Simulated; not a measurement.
A set of 12 reactions (ligand exchange), with CCSD(T)/CBS values in kJ/mol:

```csv
reaction,ΔE
`CB([SiH3])BCl` + H–F → `CB(F)BCl` + SiH₄,-143.3
`[NH2][Sn][O][SiH3]` + CH₃SH → `C[S][Sn][O][SiH3]` + NH₃,-56.2
`[CH3][SnH2][SiH2]S` + H–F → `[CH3][SnH2][SiH2]F` + H₂S,-57.6
`O[SiH](S)[SiH2][SiH3]` + CH₃SH → `CS[SiH](O)S` + `[SiH3][SiH3]`,-68.3
`[SiH3]CC[SeH]` + `OC(F)F` → `FC(F)O[SiH3]` + `CC[SeH]`,-88.6
`[SH][GeH2][C]1=NC1` + `O[SiH3]` → `[SiH3][O][GeH2][SH]` + `C1=NC1`,-41.3
`[NH2][SnH]([OH])[SH]` + HCl → `[NH2][SnH]([OH])[Cl]` + H₂S,-34.5
`[CH3][Zn][F]` + `F[Si](F)(F)S` → `[CH3][Zn][S][Si](F)(F)F` + H–F,-40.8
`[OH][GeH2][C]#C[SiH](O)F` + H₂Te → `O[SiH](F)[TeH]` + `C#[C][GeH2][OH]`,-11.6
`C[O][AlH][BH]S` + H–F → `C[O][AlH][F]` + `BS`,-211.3
`[OH][Al]([O][SiH3])[O][SiH3]` + HBr → `[OH][Al]([Br])[O][SiH3]` + `O[SiH3]`,-2.8
`[CH3][AlH][NH][SiH2]C` + `O[SiH2][SiH3]` → `[CH3][AlH][O][SiH2][SiH3]` + `C[SiH2]N`,-58.1
```

Gas-phase electronic energies from the program, PBE0-D4/def2-TZVP geometries. CCSD(T)/CBS adds triple-zeta CCSD(T) − MP2 to the extrapolated MP2 energy (def2 sets, frozen cores). This one scheme is used for every species. Functionals use def2-TZVPP. B3LYP here is the variant with VWN-RPA as its local correlation; programs differ in this. Elements past krypton have def2 core potentials. For Br, Ge, Se, Sn, Te outer-core shells are correlated without core-valence functions, which leaves a few kJ/mol of doubt a bond. Scalar relativity is left out up to krypton. Each species was taken in one conformer, which may not be the lowest.

Problem. Give the mean, mean absolute and largest difference (level minus CCSD(T)/CBS, kJ/mol) for: B3LYP-D4, ωB97X-V, ωB97M-V, B2PLYP, PBE, PBE0, HF/def2-TZVPP, MP2/def2-TZVPP, SCS-MP2/def2-TZVPP, CCSD/def2-TZVPP, HF/def2-QZVPP, SCS-MP2/def2-QZVPP, HF/CBS(def2), CCSD/CBS(def2). (An estimate is asked.)

Solution. The calculation gave: 
```csv
level,mean,mean absolute,largest
B3LYP-D4,-1.1,4.8,9.3
ωB97X-V,-1.0,4.4,-9.8
ωB97M-V,-1.7,3.7,-11.0
B2PLYP,-2.5,6.6,-15.4
PBE,4.2,6.4,11.8
PBE0,1.9,3.7,8.2
HF/def2-TZVPP,-10.4,16.6,-37.2
MP2/def2-TZVPP,-1.1,2.9,-8.2
SCS-MP2/def2-TZVPP,-2.1,6.0,-13.2
CCSD/def2-TZVPP,-0.2,4.9,-9.5
HF/def2-QZVPP,-10.6,18.1,-37.4
SCS-MP2/def2-QZVPP,-2.6,5.3,-13.0
HF/CBS(def2),-10.6,18.3,-37.4
CCSD/CBS(def2),-1.1,2.5,-4.8
```

The largest T1 diagnostic in the set is 0.016, for `[NH2][Sn][O][SiH3]` (customary mark 0.02).

CCSD(T)/CBS is a level of theory with its own doubt, and the functionals carry their triple-zeta basis error, so these figures describe this set and don't rank the functionals.

Wall-clock times of runs on species here (2 to 15 atoms): PBE0-D4/def2-TZVPP single point (42 runs), 0.15 to 8 s each on 2 to 8 threads, plus one NVIDIA H100 GPU for 3 of the runs; wB97X-V/def2-TZVPP single point (42 runs), 0.4 to 15 s each on 2 to 8 threads, plus one NVIDIA H100 GPU for 3 of the runs; MP2/def2-QZVPP single point (31 runs), 4.3 to 41 s each on 2 to 8 threads, plus one NVIDIA H100 GPU for 2 of the runs; CCSD(T)/def2-TZVPP single point (40 runs), 0.25 s to 18 min each on 2 to 8 threads, plus one NVIDIA H100 GPU for 3 of the runs. They ran on various AMD EPYC, Arm Neoverse and Intel Xeon processors (where recorded). Some hosts and some GPUs were shared, so the times are rough. The program was a development build.
